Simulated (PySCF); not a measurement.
Magnetisability: `InChI=1S/C6H10O2/c1-2-6(7)8-5-3-4-5/h5H,2-4H2,1H3`

Geometry:
```tsv
atom	x (Å)	y (Å)	z (Å)
C1	-3.159	-0.418	0.375
C2	-1.963	-0.053	-0.495
C3	-0.745	0.265	0.343
O4	-0.765	0.711	1.460
O5	0.375	0.000	-0.340
C6	1.613	0.275	0.281
C7	2.728	0.740	-0.600
C8	2.749	-0.647	-0.027
H9	-4.053	-0.521	-0.234
H10	-2.980	-1.355	0.895
H11	-3.323	0.357	1.119
H12	-2.188	0.843	-1.079
H13	-1.711	-0.853	-1.192
H14	1.494	0.686	1.276
H15	3.411	1.477	-0.208
H16	2.514	0.843	-1.652
H17	3.445	-0.878	0.764
H18	2.549	-1.467	-0.699
```

Computed, not measured: GIAO CAM-B3LYP/pcSseg-1 magnetisability, rotational g tensor and spin-rotation constants, non-relativistic, gas phase in PySCF. Geometry: GFN2-xTB.

(1) What are the magnetisability and the molar susceptibility?

(2) Split it along the inertial axes a, b, c into diamagnetic and paramagnetic parts about the centre of mass, with the quadrupole moment.

(3) And the rotational g tensor?

Answers

(1) Isotropic -1324 × 10⁻³⁰ J/T², or -79.7 × 10⁻⁶ cm³/mol; principal values -1411, -1374, -1186 × 10⁻³⁰ J/T², anisotropy 208 × 10⁻³⁰ J/T² (root of half the summed squared differences of the principal values). The susceptibility is in cgs units.

(2) 
```
axis  χ (10⁻⁶ cm³/mol)  diamagnetic (10⁻⁶ cm³/mol)  paramagnetic (10⁻⁶ cm³/mol)  summed x² of all electrons (Å²)  quadrupole Θ (D Å)
   a             -80.4                      -306.4                        226.0                            292.2               +5.71
   b             -75.9                     -1359.8                       1283.9                             44.0               -5.84
   c             -82.9                     -1426.3                       1343.5                             28.3               +0.13
```
Anisotropies 2χaa − χbb − χcc = -2.0 and 2χbb − χaa − χcc = +11.5 × 10⁻⁶ cm³/mol. Θ is traceless in Buckingham's convention.

(3) 
| axis | rotational constant (GHz) | g | nuclear part | electronic part |
| --- | --- | --- | --- | --- |
| a | 6.1463 | -0.0233 | 0.6294 | -0.6527 |
| b | 0.9908 | -0.0027 | 0.5949 | -0.5976 |
| c | 0.9367 | -0.0010 | 0.5902 | -0.5912 |

Asymmetric top; isotopes 12C, 1H, 16O; no vibrational averaging.

Time and hardware: the PySCF run behind this (18 atoms in its input) took 46 s of wall time on one thread of Arm Neoverse V1, with a peak memory of 1 GiB. The host was shared, so the time is rough.
